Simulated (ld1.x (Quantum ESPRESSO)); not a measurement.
**Nd: PAW pseudisation with PBE, scalar-relativistic reference atom.**

- Element: Nd (Z = 60)
- Generator: ld1.x (Quantum ESPRESSO) 7.5
- Type: PAW
- Functional: PBE
- Relativity: scalar-relativistic
- Frozen core: [Kr] 4d10 4f3
- Valence charge: 11
- Reference configuration: 5s2 5p6 5d1 6s0 6p0 (charge +2)
- Partial waves: 5s (bound): rcut 1.85, rcutus 2.00 bohr; 6s (bound, empty): rcut 1.85, rcutus 2.00 bohr; 5p (bound): rcut 2.15, rcutus 2.30 bohr; 6p (bound, empty): rcut 2.15, rcutus 2.30 bohr; 5d (bound): rcut 3.05, rcutus 3.55 bohr; 5d channel at 1.7 Ry: rcut 3.05, rcutus 3.55 bohr
- Local potential: all-electron potential smoothed inside 1.90 bohr (lloc = -1)
- Core correction: a·sin(br)/r model core, default radius (ld1.x builds one for every PAW set, though the input has nlcc=.false.)
- Augmentation charge: GAUSS, radius 1.70 bohr

All-electron outer shells of the reference configuration (PBE, scalar-relativistic, ld1.x):

| shell | level (eV) | outermost node (bohr) | outermost maximum (bohr) |
| --- | --- | --- | --- |
| 5s | -56.84 | 0.72 | 1.31 |
| 5p | -37.75 | 0.77 | 1.46 |
| 4f | -20.05 | – | 0.65 |
| 5d | -15.05 | 0.87 | 2.00 |
| 6s | -14.21 | 1.72 | 3.26 |
| 6p | -10.32 | 2.00 | 3.93 |

Does this generation succeed?

No. ld1.x (Quantum ESPRESSO) 7.5 stopped with "new_paw_hamiltonian: negative rho": the spherical valence density built from the smooth waves and the augmentation charge turned negative at some radius.

The run behind this lasted 0.19 s of wall time on one thread (processor not recorded).
